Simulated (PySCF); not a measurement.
## 17O chemical shifts

PySCF 2.14.0 with density-fitted response routines calculation with GIAO PBE0/pcSseg-1 shieldings and coordinates at the GFN2-xTB level; one computed conformer, averaged over atoms made equivalent by symmetry, fast rotation or ring inversion, non-relativistic, no solvent.

Shieldings were converted by a linear fit to measured shifts: 17O (scatter 10.7 ppm rms, 12.2 ppm with the 3 outliers that the fit left out vs liquid water, solution or neat liquid). A few per cent of atoms miss by over 2 rms, more outside the fitted compound classes.

Give the 17O shifts of `C[C@H](O)/C=C\OC=O`, `CCS(=O)(=O)N(C)S(=O)(=O)F`, `F[Si@@H](O[SiH3])[SiH2][SiH3]`, `CC1CCOCC1`, `CO/C=C/C(C)C`, `C=CCOC(=O)OC`.

## Answers


| compound | environment | δ (ppm) |
| --- | --- | --- |
| [CH3:1][C@H:2]([OH:3])/[CH:4]=[CH:5]\[O:6][CH:7]=[O:8] | O8: ester carbonyl oxygen | 346.2 |
| [CH3:1][C@H:2]([OH:3])/[CH:4]=[CH:5]\[O:6][CH:7]=[O:8] | O6: ester alkoxy oxygen | 188.6 |
| [CH3:1][C@H:2]([OH:3])/[CH:4]=[CH:5]\[O:6][CH:7]=[O:8] | O3: alcohol oxygen | 1.5 |
| [CH3:1][CH2:2][S:3](=[O:4])(=[O:5])[N:6]([CH3:7])[S:8](=[O:9])(=[O:10])[F:11] | O9/10: S=O oxygen (×2) | 174.8 |
| [CH3:1][CH2:2][S:3](=[O:4])(=[O:5])[N:6]([CH3:7])[S:8](=[O:9])(=[O:10])[F:11] | O4/5: S=O oxygen (×2) | 160.5 |
| F[Si@@H](O[SiH3])[SiH2][SiH3] | oxygen bonded to 2 Si | 14.8 |
| CC1CCOCC1 | ether oxygen | 7.3 |
| CO/C=C/C(C)C | ether oxygen | 56.1 |
| [CH2:1]=[CH:2][CH2:3][O:4][C:5](=[O:6])[O:7][CH3:8] | O6: ester carbonyl oxygen | 239.9 |
| [CH2:1]=[CH:2][CH2:3][O:4][C:5](=[O:6])[O:7][CH3:8] | O4: ester alkoxy oxygen | 102.5 |
| [CH2:1]=[CH:2][CH2:3][O:4][C:5](=[O:6])[O:7][CH3:8] | O7: ester alkoxy oxygen | 91.9 |

Timing: 6 timed runs behind this (PBE0/pcSseg-1 NMR shielding; inputs of 15 to 19 atoms) needed 18 to 93 s of wall time each (median 46 s), on one thread of Arm Neoverse V1 or Intel Xeon 6975P-C (where recorded). Some hosts were shared with other jobs, which can slow a run.
